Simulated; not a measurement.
Dispersion coefficients C6 (hartree bohr^6) between ground-configuration atoms and ions, from the Casimir-Polder integral (3/pi) of alpha_A(iw) alpha_B(iw). Method: non-relativistic Kohn-Sham, LDA (Slater exchange, Perdew-Wang correlation), spin-polarised, spherical densities, point nucleus; open shells are filled with parallel spins first (spin-orbit coupling, left out, can overturn this in heavy ions); computed with a radial shooting solver on a logarithmic mesh with Libxc functionals. Response by self-consistent Sternheimer equations with the Hartree and adiabatic LDA kernel. For heavy and open-shell atoms this level of theory can miss by tens of per cent.

C6,Fe,Ni,Ge2+,Ca+,Rb3+,Sr,Rh3+,Cr
Fe,514.9,,,,,,,
Ni,433.9,366.9,,,,,,
Ge2+,133.5,115.1,40.52,,,,,
Ca+,486.2,405.5,118.5,475.3,,,,
Rb3+,80.54,70.58,27.52,69.26,20.70,,,
Sr,1190,986.4,278.6,1183,157.5,2969,,
Rh3+,76.49,67.27,26.89,65.56,20.79,147.8,21.19,
Cr,535.6,449.3,135.3,514.3,80.73,1268,76.63,561.7

Static polarisabilities (bohr^3): Fe ([Ar] 3d6 4s2) 58.50, Ni ([Ar] 3d8 4s2) 46.26, Ge2+ ([Ar] 3d10 4s2) 10.44, Ca+ ([Ar] 4s1) 69.11, Rb3+ ([Ar] 3d10 4s2 4p4) 5.058, Sr ([Kr] 5s2) 188.5, Rh3+ ([Kr] 4d6) 4.634, Cr ([Ar] 3d5 4s1) 68.31. The combination rule 2 Ca Cb / ((alpha_b/alpha_a) Ca + (alpha_a/alpha_b) Cb) gives 26.12 for Rh3+-Ge2+, against 26.89 from the integral.

Run times: 8 timed runs behind this took 0.6 to 4.3 s of wall time each (median 0.92 s), on one thread (processor not recorded).
